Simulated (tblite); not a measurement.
Question: Give a GFN2-xTB geometry of `CCCN([SiH3])NC`.

Answer: 
```xyz
21
C4H14N2Si angstrom
C     -2.8905   -0.5289    0.0885
C     -1.4120   -0.4184   -0.2589
C     -0.6132    0.2165    0.8826
N      0.7655    0.5038    0.5602
Si     1.2405    1.9066   -0.3198
N      1.6006   -0.6310    0.7036
C      2.0467   -1.2236   -0.5443
H     -3.3118    0.4557    0.2793
H     -3.4418   -0.9856   -0.7302
H     -3.0285   -1.1389    0.9786
H     -1.2860    0.1943   -1.1548
H     -1.0143   -1.4128   -0.4674
H     -0.6199   -0.4509    1.7497
H     -1.0862    1.1606    1.1655
H      0.4051    2.9868    0.1946
H      1.0975    1.8349   -1.7852
H      2.6615    2.0803   -0.0044
H      2.4149   -0.3509    1.2474
H      2.6454   -0.5440   -1.1649
H      2.6417   -2.1031   -0.3022
H      1.1758   -1.5345   -1.1183
```

Any rigid rotation of these coordinates is as good. Atoms count from 1 in this order. N6 (hydrazine nitrogen) is pyramidal (angles 114.9°, 109.0° and 107.8°, sum 331.7°, 0.40 Å off the plane of its three neighbours). Si5 (SiH3 silicon) is distorted tetrahedral (angles from 104.7° to 116.2°). N4 (hydrazine nitrogen) is almost planar (angles 122.8°, 122.6° and 112.4°, sum 357.8°, 0.13 Å off the plane of its three neighbours). Of the pairs four or more bonds apart, Si5···H19 is among the closest relative to their van der Waals radii: 2.95 Å, 89 % of the sum of Bondi's values.

Bonds between heavy atoms (Å): C1–C2 1.523, C2–C3 1.531, C3–N4 1.445, N4–Si5 1.723, N4–N6 1.416, N6–C7 1.452.

Computed geometry: GFN2-xTB, gas phase.

Point group: C1 (no symmetry element, even within 0.4 Å). Its GFN2-xTB frequencies are all real (lowest 47 cm⁻¹). One conformer, not necessarily the lowest (C1–C2–C3–N4 -173°, C2–C3–N4–Si5 81°, C3–N4–N6–C7 107°). 2 starts were optimised and ended at 0.00 and 0.72 kcal/mol (GFN2-xTB); the lowest of these is shown.

Wall-clock times with 21 atoms in the input: GFN2-xTB harmonic vibrations run, 0.93 s; GFN2-xTB geometry optimisation, 1.5 s. They ran on one thread of Intel Xeon 6975P-C. This isn't a like-for-like benchmark. The hosts were shared with other jobs, which can slow a run.
